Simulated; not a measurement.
Reactions of `CC(C)CCCl`.

Gas-phase electronic energies from the program, PBE0-D4/def2-TZVP geometries. CCSD(T)/CBS is the MP2 limit (def2-TZVPP, def2-QZVPP) plus CCSD(T) − MP2 in def2-TZVPP, frozen cores. This one scheme is used for every species. Functionals use def2-TZVPP. def2 core potentials past Kr. For Ge, I, In, Se outer-core shells are correlated without core-valence functions, which leaves a few kJ/mol of doubt a bond. Scalar relativity is left out up to krypton. One conformer a species, not always the lowest.

| reaction | ωB97M-V (kcal/mol) | PBE0-D4 (kcal/mol) | r2SCAN-D4 (kcal/mol) | CCSD(T)/CBS(def2) (kcal/mol) |
| --- | --- | --- | --- | --- |
| `CC(C)CCCl` + HCl → `CC(C)CCl` + `CCl` | 5.7 | 5.5 | 5.3 | 6.1 |
| `CC(C)CCCl` + HCl → `ClCCCl` + `CCC` | 6.7 | 6.1 | 5.8 | 7.2 |
| `CC(C)CCCl` + HI → `ClCI` + `CC(C)C` | 7.3 | 6.5 | 6.1 | 5.8 |
| `CC(C)CCCl` + `[OH][Ge][OH]` → `CC(C)[O][Ge][OH]` + `CCCl` | 6.9 | 6.4 | 5.1 | 7.1 |
| `CC(C)CCCl` + `N=C1O[SiH]1O` → `CO[SiH]1OC1=N` + `CCCCCl` | 13.4 | 13.2 | 13.1 | 14.1 |
| `CC(C)CCCl` + `CC(C)CCS` → `CC(C)CCSCCC(C)C` + HCl | -2.4 | -2.5 | -2.2 | -3.1 |
| `CC(C)CCCl` + `C[O][In]([OH])[OH]` → `C[O][In]([OH])[O]C(C)C` + `CCCl` | 7.2 | 7.1 | 5.6 | 7.2 |
| `CC(C)CCCl` + `NB(N)O` → `CNB(N)O` + `CCCCCl` | 9.8 | 9.1 | 9.6 | 10.3 |
| `CC(C)CCCl` + `B1C[Se]1` → `CB1C[Se]1` + `CCCCCl` | -12.1 | -13.0 | -13.1 | -11.3 |
| `CC(C)CCCl` + `S[SiH2]Cl` → `S[SiH](Cl)CCl` + `CC(C)C` | -7.7 | -7.7 | -8.0 | -7.4 |

Largest T1 diagnostic: 0.017, for `C[O][In]([OH])[OH]`.

Wall-clock times of runs on species here (2 to 33 atoms): PBE0-D4/def2-TZVPP single point (25 runs), 0.2 to 23 s each on 2 to 11 threads, plus one NVIDIA H100 GPU for 5 of the runs; PBE0-D4/def2-TZVP vibrational analysis (16 runs), 1.5 s to 5 min each on 2 to 4 threads. They ran on various AMD EPYC, Arm Neoverse and Intel Xeon processors (where recorded). Some hosts and some GPUs were shared, so the times are rough. The program was a development build.
